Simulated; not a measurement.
Species: Tc4+. Configuration: [Kr] 4d2 5p1 (not the ground configuration).

Calculated with a radial shooting solver on a logarithmic mesh with Libxc functionals: scalar-relativistic Kohn-Sham, exchange-only B88, spin-polarised, spherical densities, finite nucleus; open shells are filled with parallel spins first (spin-orbit coupling, left out, can overturn this in heavy ions); Fermi nuclear charge, rms radius 4.4112 fm.

Energy parts (eV):
total: -116465.065
kinetic: 120314.768
electron-nucleus: -278702.418
Hartree: 45326.612
exchange: -3404.028

Orbitals (lengths in bohr, moments of r in powers of bohr; r(max) is where P^2 peaks):
[
 {"orbital": "1s up", "occ.": "1", "eigenvalue (eV)": "-20924.98", "r(max)": "0.02228", "<r^2>": "0.001586", "<r^4>": "6.518e-06"},
 {"orbital": "1s down", "occ.": "1", "eigenvalue (eV)": "-20924.96", "r(max)": "0.02228", "<r^2>": "0.001586", "<r^4>": "6.518e-06"},
 {"orbital": "2s up", "occ.": "1", "eigenvalue (eV)": "-3031.693", "r(max)": "0.1262", "<r^2>": "0.02638", "<r^4>": "0.001197"},
 {"orbital": "2s down", "occ.": "1", "eigenvalue (eV)": "-3031.317", "r(max)": "0.1262", "<r^2>": "0.02638", "<r^4>": "0.001197"},
 {"orbital": "2p up", "occ.": "3", "eigenvalue (eV)": "-2719.277", "r(max)": "0.1008", "<r^2>": "0.02076", "<r^4>": "0.0008573"},
 {"orbital": "2p down", "occ.": "3", "eigenvalue (eV)": "-2718.978", "r(max)": "0.1008", "<r^2>": "0.02076", "<r^4>": "0.0008571"},
 {"orbital": "3s up", "occ.": "1", "eigenvalue (eV)": "-571.4669", "r(max)": "0.3722", "<r^2>": "0.1976", "<r^4>": "0.06033"},
 {"orbital": "3s down", "occ.": "1", "eigenvalue (eV)": "-571.2268", "r(max)": "0.3722", "<r^2>": "0.1975", "<r^4>": "0.06024"},
 {"orbital": "3p up", "occ.": "3", "eigenvalue (eV)": "-468.9636", "r(max)": "0.3655", "<r^2>": "0.2016", "<r^4>": "0.06607"},
 {"orbital": "3p down", "occ.": "3", "eigenvalue (eV)": "-468.6911", "r(max)": "0.3656", "<r^2>": "0.2014", "<r^4>": "0.06592"},
 {"orbital": "3d up", "occ.": "5", "eigenvalue (eV)": "-303.1115", "r(max)": "0.3110", "<r^2>": "0.1907", "<r^4>": "0.06987"},
 {"orbital": "3d down", "occ.": "5", "eigenvalue (eV)": "-302.7189", "r(max)": "0.3111", "<r^2>": "0.1905", "<r^4>": "0.06953"},
 {"orbital": "4s up", "occ.": "1", "eigenvalue (eV)": "-124.7208", "r(max)": "0.9427", "<r^2>": "1.216", "<r^4>": "2.188"},
 {"orbital": "4s down", "occ.": "1", "eigenvalue (eV)": "-122.5772", "r(max)": "0.9398", "<r^2>": "1.206", "<r^4>": "2.151"},
 {"orbital": "4p up", "occ.": "3", "eigenvalue (eV)": "-95.8643", "r(max)": "1.010", "<r^2>": "1.457", "<r^4>": "3.241"},
 {"orbital": "4p down", "occ.": "3", "eigenvalue (eV)": "-93.5483", "r(max)": "1.006", "<r^2>": "1.442", "<r^4>": "3.169"},
 {"orbital": "4d up", "occ.": "2", "eigenvalue (eV)": "-53.8108", "r(max)": "1.189", "<r^2>": "2.300", "<r^4>": "8.778"},
 {"orbital": "4d down", "occ.": "0", "eigenvalue (eV)": "-51.1496", "r(max)": "1.180", "<r^2>": "2.257", "<r^4>": "8.459"},
 {"orbital": "5s up", "occ.": "0", "eigenvalue (eV)": "-41.0288", "r(max)": "2.231", "<r^2>": "6.342", "<r^4>": "56.46"},
 {"orbital": "5s down", "occ.": "0", "eigenvalue (eV)": "-37.8674", "r(max)": "2.220", "<r^2>": "6.409", "<r^4>": "58.37"},
 {"orbital": "5p up", "occ.": "1", "eigenvalue (eV)": "-33.3308", "r(max)": "2.513", "<r^2>": "8.049", "<r^4>": "91.31"},
 {"orbital": "4f up", "occ.": "0", "eigenvalue (eV)": "-21.0799", "r(max)": "2.274", "<r^2>": "8.250", "<r^4>": "116.1"}
]

The highest occupied level is 5p up at -33.331 eV. The configuration is held as typed, so some empty levels lie below it. Spin moment in Bohr magnetons: 3. Summed over all electrons, <r^2> = 27.46 bohr^2, which gives a Langevin (diamagnetic) susceptibility term of -21.7 x 10^-6 cm^3/mol.

Time and hardware: the run behind this took 0.28 s (wall time) on one thread (processor not recorded).
